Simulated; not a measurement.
Saddle point of C2H10AlN, singlet (C₂H₈AlN ([CH3][N]([CH3])[AlH2]) + H₂ → C₂H₇N (CNC) + AlH₃ (still joined by a long Al–N bond); bonds formed: Al1–H8, N2–H7; bonds broken: H7–H8; bonds weakened to dative contacts: Al1–N2), PBE0-D4/def2-TZVP structure:

```csv
atom,x (Å),y (Å),z (Å)
Al1,-1.2997,0.9337,0.7168
N2,0.1039,-0.0742,-0.0585
C3,0.6320,-1.2490,0.5978
C4,0.3462,-0.0536,-1.4834
H5,-2.1594,1.7773,-0.3139
H6,-1.8263,0.3799,2.1055
H7,0.4610,1.1709,0.6102
H8,0.1766,1.9573,1.1055
H9,0.5022,-1.1703,1.6796
H10,0.1248,-2.1661,0.2692
H11,1.7027,-1.3715,0.3927
H12,0.0053,0.8923,-1.9127
H13,-0.1851,-0.8642,-2.0024
H14,1.4157,-0.1625,-1.7065
```

Energies are electronic, without zero-point energy. Barriers and step energies count from the start structure reached by relaxing down the imaginary mode; all methods use the PBE0-D4 structures, on which another method's saddle can fall below an end. Basis: def2-TZVPP, with def2-QZVPP for the basis limit; cores frozen in the correlated methods. B3LYP uses VWN-RPA correlation. Extrapolation: Hartree–Fock as exp(−7.88 √X), correlation as X^−2.97.

```json
{"method": "SPW92", "barrier (kcal/mol)": "9.12", "step energy (kcal/mol)": "-17.00"}
{"method": "PBE-D4", "barrier (kcal/mol)": "15.26", "step energy (kcal/mol)": "-13.08"}
{"method": "BLYP-D4", "barrier (kcal/mol)": "?", "step energy (kcal/mol)": "-10.84"}
{"method": "r2SCAN-D4", "barrier (kcal/mol)": "?", "step energy (kcal/mol)": "-14.57"}
{"method": "B97M-V", "barrier (kcal/mol)": "?", "step energy (kcal/mol)": "-17.16"}
{"method": "PBE0-D4", "barrier (kcal/mol)": "16.58", "step energy (kcal/mol)": "-15.73"}
{"method": "B3LYP-D4", "barrier (kcal/mol)": "19.55", "step energy (kcal/mol)": "-13.24"}
{"method": "r2SCAN0-D4", "barrier (kcal/mol)": "17.41", "step energy (kcal/mol)": "-16.24"}
{"method": "BHLYP-D4", "barrier (kcal/mol)": "21.56", "step energy (kcal/mol)": "-16.06"}
{"method": "CAM-B3LYP-D4", "barrier (kcal/mol)": "19.64", "step energy (kcal/mol)": "-15.08"}
{"method": "wB97X-V", "barrier (kcal/mol)": "19.94", "step energy (kcal/mol)": "-16.03"}
{"method": "wB97M-V", "barrier (kcal/mol)": "20.53", "step energy (kcal/mol)": "-14.94"}
{"method": "B2PLYP", "barrier (kcal/mol)": "20.66", "step energy (kcal/mol)": "-13.19"}
{"method": "PBE-QIDH", "barrier (kcal/mol)": "18.63", "step energy (kcal/mol)": "-16.22"}
{"method": "RPA on PBE", "barrier (kcal/mol)": "21.12", "step energy (kcal/mol)": "-14.75"}
{"method": "HF", "barrier (kcal/mol)": "28.81", "step energy (kcal/mol)": "-17.40"}
{"method": "MP2", "barrier (kcal/mol)": "20.52", "step energy (kcal/mol)": "-13.47"}
{"method": "CCSD", "barrier (kcal/mol)": "22.10", "step energy (kcal/mol)": "-15.86"}
{"method": "CCSD(T)", "barrier (kcal/mol)": "21.01", "step energy (kcal/mol)": "-15.19"}
```

Fill in the withheld barriers. (Judge from chemistry; the value comes from the calculation.)

Computed: r2SCAN-D4 16.08; B97M-V 17.65; BLYP-D4 18.85 kcal/mol. Each is the energy of the saddle less that of the start structure, by the same method.

For comparison, the barrier by CCSD(T) at an estimated basis limit (MP2 extrapolated from triple and quadruple zeta, plus CCSD(T) − MP2 in triple zeta) is 20.76 kcal/mol.

No T1 diagnostic of these runs exceeds 0.013.

Labels in which every atom is bracketed show which atoms are joined, not bond orders.

For scale, one of the runs: CCSD(T)/def2-TZVPP, 275 basis functions, launched by `dft run in.yaml --threads 4 --pin off --events-out ev --progress --plain --max-ram 9574MiB`. Hardware: 4 CPU threads of an Arm Neoverse V1, shared host. Wall time 3.2 min; peak host memory 7.4 GiB.
